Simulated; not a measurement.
System: Br₂, charge 1, doublet. Br2+ (parent SMILES BrBr, doublet).
B3LYP-D3(BJ)/def2-TZVP minimum from the program:
```xyz
2

Br     0.0000     0.0000    -1.1110
Br     0.0000     0.0000     1.1110
```
Charge +1, spin multiplicity 2.

Total energies in aug-cc-pVTZ, 13 correlated electrons, 28 frozen orbitals. Open shells are spin-unrestricted; no spin-orbit coupling. Correlated methods leave the cores frozen (noble-gas shells, and filled d and f shells in the p block). No relativity. Spin-orbit terms, left out, reach several kcal/mol for Br and I, and more for heavier atoms. The determinant of Br2+ (parent SMILES BrBr, doublet) is a saddle point of the SCF energy; a very slightly lower one exists, but CCSD puts the one used here lower. The spin of Br2+ (parent SMILES BrBr, doublet) was assumed.

```
method    program  energy (Eh)  minus CCSDT(Q) (mEh)
--------  -------  -----------  --------------------
HF        unnamed  -5144.54361                359.39
MP2       unnamed  -5144.85645                 46.54
CCSD      unnamed  -5144.88382                 19.17
CCSD(T)   unnamed  -5144.90073                  2.26
CCSDT(Q)  unnamed  -5144.90299                  0.00
```

Rough core times of the program's runs on a shared machine: CCSD(T) 40 s, CCSDT(Q) 9 min.
